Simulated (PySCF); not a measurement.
CH4BrFSi. Atoms are numbered in the order given.

```xyz
8

Si    -0.2554    -0.9002     0.3619
C     -2.1031    -0.8328     0.2757
F      0.2954    -1.9182    -0.7744
Br     0.5917     1.1050    -0.0625
H      0.2835    -1.3584     1.6659
H     -2.5311    -1.8327     0.4485
H     -2.4988    -0.1447     1.0379
H     -2.4270    -0.4779    -0.7141
```
Charge 0, spin multiplicity 1.

The structure is a stationary point at PBE0-D3(BJ)/def2-SVP.

Calculation: PBE/def2-TZVP in PySCF.

ESP charges are fitted to the potential on shells at 1.4 to 2.0 van der Waals radii. Atomic charges (e):

```csv
atom,ESP fit,meta-Löwdin,Löwdin,IAO
Si1,0.49,1.01,-0.15,?
C2,-0.59,-0.62,-0.46,-0.77
F3,-0.23,-0.48,0.02,-0.51
Br4,-0.15,-0.25,0.20,?
H5,-0.06,-0.10,-0.03,?
H6,0.20,0.15,0.14,0.17
H7,0.16,0.15,0.14,0.18
H8,0.18,0.15,0.14,0.18
```

Task: Complete the blanks. (An estimate is asked for; the answer gives what the named calculation found.)

Result: 
- Si1, IAO: 1.14
- Br4, IAO: -0.25
- H5, IAO: -0.14

Computed Mayer and Wiberg (Löwdin basis) orders of the bonds:
```
bond     Mayer  Wiberg
-------  -----  ------
Si1–C2    1.03    1.27
Si1–F3    1.14    1.73
Si1–Br4   1.17    1.79
Si1–H5    0.92    0.91
C2–H6     0.93    0.89
C2–H7     0.93    0.89
C2–H8     0.94    0.89
```
